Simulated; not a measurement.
Au(NCMe)Me (C₃H₆AuN). Total charge 0; singlet. Geometry r2SCAN-D4/def2-SVP, basis def2-TZVP.

```xyz
11

Au   -0.287    0.181   -1.399
N     0.142   -0.057    0.603
C     0.374   -0.203    1.730
C     0.664   -0.384    3.137
H     0.155    0.390    3.731
H     1.748   -0.312    3.312
H     0.315   -1.373    3.471
C    -0.716    0.406   -3.360
H    -1.803    0.343   -3.537
H    -0.226   -0.378   -3.962
H    -0.366    1.387   -3.726
```

```
run  HOMO (eV)  LUMO (eV)
  A      -5.22      -1.19
  B      -7.02       0.51
  C      -6.22      -0.51
  D      -8.36       1.59
  E      -5.48      -1.24
  F      -6.08      -0.76
```

In the def2 sets Au takes a core potential; there is no spin–orbit coupling. B3LYP takes the VWN-RPA correlation.

Task: The runs used B3LYP, B97M-V, BHLYP, PBE0, r2SCAN, ωB97X-V. Estimate which is which.

Result: A B97M-V (0 % exact exchange); B BHLYP (50 % exact exchange); C PBE0 (25 % exact exchange); D ωB97X-V (range-separated); E r2SCAN (0 % exact exchange); F B3LYP (20 % exact exchange). Exact exchange lowers occupied and raises empty levels; among semilocal functionals meta-GGAs tend to open the gap a little, and such runs are hard to tell apart. The gap grows from 4.02 eV (B97M-V) to 9.95 eV (ωB97X-V).

Time and hardware: 6 timed runs behind this (inputs of 11 atoms) took 2.7 to 8.5 s of wall time each (median 3.8 s), on 4 threads of Arm Neoverse V1. Among them: r2SCAN-D4/def2-TZVP single point, 3.7 s; B97M-V/def2-TZVP single point, 8.5 s. The times give a sense of scale, and aren't a controlled comparison. The hosts were shared, so the times are rough. The program was a development build.
